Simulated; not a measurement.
Task: Fm51+, configuration [Kr] 4d10 4f3 (the NIST ground configuration). Calculated with a radial shooting solver on a logarithmic mesh with Libxc functionals: scalar-relativistic Kohn-Sham, LDA (Slater exchange, VWN5 correlation), spin-polarised, spherical densities, finite nucleus; open shells are filled with parallel spins first (spin-orbit coupling, left out, can overturn this in heavy ions); Fermi nuclear charge, rms radius 5.89 fm (estimated from 0.836 A^(1/3) + 0.57 fm). Some entries of the table are withheld. Estimate them.

orbital  occ.  eigenvalue (Ry)  r(max) (bohr)  <r^2> (bohr^2)
1s down     1        -10651.08       0.006926       0.0002052
1s up       1        -10651.08       0.006926       0.0002052
2s up       1        -2203.660        0.04228        0.003029
2s down     1        -2203.634        0.04228        0.003029
2p up       3        -1807.651        0.03708        0.002844
2p down     3        -1807.625        0.03708        0.002844
3s up       1        -701.8734         0.1202         0.01925
3s down     1        -701.4378         0.1201         0.01923
3p up       3        -593.4864         0.1249         0.02128
3p down     3        -593.0153         0.1249         0.02126
3d up       5        -512.1786         0.1025         0.01778
3d down     5        -511.8018         0.1024         0.01775
4s up       1        -302.0318         0.2598         0.08013
4s down     1        -301.4424         0.2599         0.08022
4p up       3        -264.0515         0.2786         0.09232
4p down     3        -263.5149         0.2786         0.09246
4d up       5              (1)            (2)         0.09411
4d down     5              (3)            (4)         0.09429
4f up       3        -203.4554         0.2273             (5)
4f down     0        -202.8104         0.2275             (6)
5s up       0        -165.4953         0.4796          0.2478
5s down     0        -165.2305         0.4800          0.2483
5p up       0        -149.1852         0.5154          0.2840
5p down     0        -148.9518         0.5159          0.2847

Result: 
(1) 4d up eigenvalue (Ry): -232.1524
(2) 4d up r(max) (bohr): 0.2761
(3) 4d down eigenvalue (Ry): -231.6183
(4) 4d down r(max) (bohr): 0.2762
(5) 4f up <r^2> (bohr^2): 0.07935
(6) 4f down <r^2> (bohr^2): 0.07957

The run behind this took 0.2 s (wall time) on one thread (processor not recorded).
